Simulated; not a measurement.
Reactions of ClGaH2S, SMILES `[SH][GaH][Cl]`.

Program: an electronic-structure code. Geometries: PBE0-D4/def2-TZVP. ΔE: electronic, gas phase. CBS: MP2 limit from def2 TZ/QZ plus the TZ coupled-cluster correction, frozen cores. This one scheme is used for every species, atoms too. Open shells (•) are unrestricted, without spin–orbit coupling. Spin–orbit coupling would lower the free atoms: a little for Cl, F. Bonds to Ga are less sure, by a few kJ/mol each and by 10 to 20 or more in all where they break to atoms, as the def2 sets lack core-valence functions. Scalar relativity is left out up to krypton. Each species was taken in one conformer, which may not be the lowest.

**Question.** Order these by ΔE at CCSD(T)/CBS, lowest first. (Estimate.)
A. `[SH][GaH][Cl]` + Cl• → `[SH][Ga][Cl]`• + HCl
B. `[SH][GaH][Cl]` + `[CH3]`• → `[SH][Ga][Cl]`• + CH₄
C. `[SH][GaH][Cl]` + H₂ → `[SH][GaH2]` + HCl
D. `[SH][GaH][Cl]` + `C=C(S)Cl` → `[Cl][GaH][Cl]` + `C=C(S)S`
E. `[SH][GaH][Cl]` + F• → `[SH][Ga][Cl]`• + H–F
F. `[SH][GaH][Cl]` → `[Cl][GaH]`• + `[SH]`•
G. `[SH][GaH][Cl]` + HCl → `[Cl][GaH][Cl]` + H₂S
H. `[SH][GaH][Cl]` + CH₃NH₂ → `C[NH][GaH][SH]` + HCl

**Answer.** E (-239.7 kJ/mol), B (-116.0 kJ/mol), A (-94.3 kJ/mol), D (-42.5 kJ/mol), G (-22.6 kJ/mol), H (+74.5 kJ/mol), C (+103.6 kJ/mol), F (+380.6 kJ/mol).

Largest T1 diagnostic: 0.015, for `[Cl][GaH]`•.

Wall-clock times of runs on species here (2 to 10 atoms): PBE0-D4/def2-TZVP relaxation (16 runs), 0.15 to 27 s each; PBE0-D4/def2-TZVP vibrational analysis (16 runs), 0.15 s to 2.7 min each. They ran on 2 to 4 threads of various AMD EPYC, Arm Neoverse and Intel Xeon processors (where recorded). Some hosts were shared, so the times are rough. The program was a development build.
